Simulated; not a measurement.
Program: an electronic-structure code. Geometries: PBE0-D4/def2-TZVP. ΔE: electronic, gas phase. CBS: MP2 limit from def2 TZ/QZ plus the TZ coupled-cluster correction, frozen cores. Functionals use def2-TZVPP. B3LYP here is the variant with VWN-RPA as its local correlation; programs differ in this. Elements past krypton have def2 core potentials. For Ga, Ge, Te outer-core shells are correlated without core-valence functions, which leaves a few kJ/mol of doubt a bond. Scalar relativity is left out up to krypton.

Reaction (redistribution): `CB[TeH]` + `[GaH2][CH]1C[CH2][GeH2]1` → `C[B]([GaH2])[TeH]` + `C1[CH2][GeH2][CH2]1`

`CB[TeH]`:

```xyz
8

C    -0.221    0.628   -0.689
B     0.770   -0.198    0.178
Te    0.227   -1.551    1.717
H     0.008    1.695   -0.578
H    -0.046    0.407   -1.749
H    -1.279    0.477   -0.472
H     1.954   -0.120    0.026
H    -1.412   -1.338    1.566
```

`[GaH2][CH]1C[CH2][GeH2]1`:

Z-matrix (Å, degrees):
```
C
C 1 1.554
Ge 1 2.471 2 53.7
C 1 1.545 2 102.9 3 -20.4
H 1 1.094 2 109.6 3 96.1
H 1 1.095 2 114.7 3 -144.0
Ga 2 1.953 1 118.5 3 109.6
H 2 1.091 1 115.6 3 -115.9
H 3 1.541 1 113.5 2 100.9
H 3 1.546 1 138.0 2 -78.1
H 4 1.089 1 116.2 2 144.3
H 4 1.092 1 111.9 2 -89.8
H 7 1.572 2 120.0 1 167.0
H 7 1.575 2 119.6 1 -16.3
```

`C[B]([GaH2])[TeH]`:

Cartesian coordinates in Å:
```
C 0.991 0.543 0.736
B -0.190 0.144 -0.215
Ga -0.925 -1.806 -0.332
Te -1.131 1.591 -1.455
H 1.877 -0.059 0.501
H 0.737 0.287 1.772
H 1.278 1.596 0.707
H -2.074 -2.325 0.616
H -0.356 -2.860 -1.358
H -0.208 2.889 -0.972
```

`C1[CH2][GeH2][CH2]1`:

Cartesian coordinates in Å:
```
C -1.049 0.092 -0.316
C -0.492 -0.585 0.959
Ge 1.274 0.179 0.502
C 0.226 0.285 -1.171
H -1.462 1.071 -0.055
H -1.847 -0.468 -0.813
H -0.984 -0.329 1.895
H -0.464 -1.673 0.863
H 1.573 1.540 1.160
H 2.535 -0.705 0.566
H 0.258 1.179 -1.792
H 0.432 -0.586 -1.797
```

| level | ΔE (kJ/mol) | difference from CCSD(T)/CBS |
| --- | --- | --- |
| PBE-D4 | 3.8 | -8.7 |
| r2SCAN-D4 | 8.4 | -4.1 |
| PBE0-D4 | 6.0 | -6.5 |
| B3LYP-D4 | 9.1 | -3.4 |
| ωB97X-V | 10.7 | -1.8 |
| ωB97M-V | 12.3 | -0.2 |
| B2PLYP | 10.8 | -1.7 |
| PBE | 1.9 | -10.6 |
| r2SCAN | 7.7 | -4.8 |
| PBE0 | 4.3 | -8.2 |
| B3LYP | 6.1 | -6.4 |
| HF/def2-TZVPP | 12.1 | -0.4 |
| MP2/def2-TZVPP | 18.4 | 5.9 |
| SCS-MP2/def2-TZVPP | 16.8 | 4.3 |
| CCSD/def2-TZVPP | 12.1 | -0.4 |
| CCSD(T)/def2-TZVPP | 12.7 | 0.2 |
| HF/def2-QZVPP | 12.2 | -0.3 |
| MP2/def2-QZVPP | 18.4 | 5.9 |
| SCS-MP2/def2-QZVPP | 16.6 | 4.1 |
| HF/CBS(def2) | 12.3 | -0.2 |
| MP2/CBS(def2) | 18.2 | 5.7 |
| CCSD/CBS(def2) | 11.9 | -0.6 |
| CCSD(T)/CBS | 12.5 | 0 |

Largest T1 diagnostic among the species: 0.014.

CCSD(T)/CBS has its own doubt, a few kJ/mol and more with outer-core shells, so smaller differences from it don't rank the levels.

Wall times of runs on species here (8 to 14 atoms): PBE-D4/def2-TZVPP single point (4 runs), 2.2 to 3.1 s each on 2 to 4 threads, plus one NVIDIA H100 GPU for one of the runs; B3LYP-D4/def2-TZVPP single point (4 runs), 3.2 to 6.5 s each on 2 to 4 threads, plus one NVIDIA H100 GPU for one of the runs; MP2/def2-QZVPP single point (4 runs), 5.5 to 32 s each on 2 to 4 threads, plus one NVIDIA H100 GPU for one of the runs; CCSD(T)/def2-TZVPP single point (4 runs), 4.5 s to 4.9 min each on 2 to 4 threads, plus one NVIDIA H100 GPU for one of the runs. They ran on various AMD EPYC, Arm Neoverse and Intel Xeon processors. The hosts and some GPUs were shared with other jobs. The program was a development build.
